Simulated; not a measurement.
Input:

Input:
```yaml
crystal:
  periodic: [false, false, false]
  atoms:
    - {symbol: Ga, position_ang: [-0.00000000, -0.00000000, -1.27263610]}
    - {symbol: Br, position_ang: [0.00000000, 0.00000000, 1.12719198]}
basis:
  gaussian:
    orbitals: aug-cc-pVDZ
magnetization: {spin_polarized: false}
correlation: {method: ccsd_t, electrons: outside_noble_gas}
output: {forces: true}
```

### Question
What final total energy does it print?

### Answer
-4495.87370 Eh (CCSD(T)/aug-cc-pVDZ). The basis has 72 functions.
